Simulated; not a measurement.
Values are calculated unless marked as measured or tabulated.
Cf22+, 76 electrons, occupied as [Xe] 4f14 5d8 (the NIST ground configuration). Code: a radial shooting solver on a logarithmic mesh with Libxc functionals. Model: scalar-relativistic Kohn-Sham, LB94 model potential, spin-polarised, spherical densities, finite nucleus; open shells are filled with parallel spins first (spin-orbit coupling, left out, can overturn this in heavy ions); Fermi nuclear charge, rms radius 5.84 fm (estimated from 0.836 A^(1/3) + 0.57 fm).

Normalised radial functions P(r) = r R(r), r in bohr:

r	5s up	5p up	5d down
0.001298	0.2237	0.0115	0.0001
0.001487	0.2401	0.0142	0.0001
0.001703	0.2565	0.0176	0.0002
0.001936	0.2719	0.0215	0.0002
0.002218	0.2877	0.0265	0.0003
0.002521	0.3015	0.0323	0.0005
0.002888	0.3146	0.0397	0.0007
0.003309	0.3253	0.0488	0.0010
0.003761	0.3322	0.0592	0.0014
0.004309	0.3353	0.0724	0.0020
0.004936	0.3327	0.0883	0.0028
0.00561	0.3239	0.1061	0.0039
0.006428	0.3063	0.1283	0.0055
0.007306	0.2806	0.1526	0.0076
0.00837	0.2424	0.1824	0.0107
0.009589	0.1918	0.2163	0.0151
0.0109	0.1322	0.2517	0.0207
0.01249	0.0563	0.2923	0.0288
0.01419	-0.0258	0.3324	0.0391
0.01626	-0.1219	0.3750	0.0538
0.01863	-0.2223	0.4145	0.0733
0.02117	-0.3146	0.4453	0.0972
0.02426	-0.4016	0.4661	0.1296
0.02779	-0.4659	0.4683	0.1705
0.03158	-0.4944	0.4471	0.2175
0.03618	-0.4786	0.3935	0.2765
0.04113	-0.4116	0.3089	0.3396
0.04712	-0.2807	0.1810	0.4120
0.05398	-0.0929	0.0174	0.4842
0.06135	0.1209	-0.1591	0.5444
0.07029	0.3578	-0.3510	0.5888
0.08053	0.5620	-0.5185	0.5989
0.09153	0.6791	-0.6215	0.5633
0.1049	0.6794	-0.6387	0.4651
0.1192	0.5374	-0.5445	0.3096
0.1365	0.2395	-0.3207	0.0818
0.1564	-0.1625	0.0069	-0.1905
0.1778	-0.5542	0.3574	-0.4533
0.2037	-0.8730	0.6916	-0.6894
0.2315	-0.9834	0.8854	-0.8205
0.2652	-0.8338	0.8872	-0.8156
0.3039	-0.4138	0.6453	-0.6360
0.3454	0.1518	0.2211	-0.3151
0.3957	0.7925	-0.3496	0.1402
0.4533	1.3135	-0.9115	0.6307
0.5152	1.5843	-1.3121	1.0362
0.5903	1.6007	-1.5172	1.3261
0.6709	1.4006	-1.4856	1.4233
0.7686	1.0562	-1.2598	1.3391
0.8806	0.6890	-0.9282	1.1068
1.001	0.4009	-0.6100	0.8209
1.147	0.1918	-0.3358	0.5219
1.314	0.0763	-0.1557	0.2846
1.493	0.0265	-0.0634	0.1376
1.711	0.0069	-0.0198	0.0528
1.944	0.0015	-0.0053	0.0176
2.228	0.0002	-0.0010	0.0043

5s up: eigenvalue -902.27 eV, 4 radial nodes at r = 0.0137, 0.0572, 0.148, 0.334 bohr, <r> = 0.574 bohr, 90 % of the charge inside 0.806 bohr. 5p up: eigenvalue -754.56 eV, 3 radial nodes at r = 0.0547, 0.156, 0.365 bohr, <r> = 0.639 bohr, 90 % of the charge inside 0.899 bohr. 5d down: eigenvalue -607.02 eV, 2 radial nodes at r = 0.142, 0.380 bohr, <r> = 0.706 bohr, 90 % of the charge inside 1.00 bohr.

The run behind this took 0.35 s (wall time) on one thread (processor not recorded).
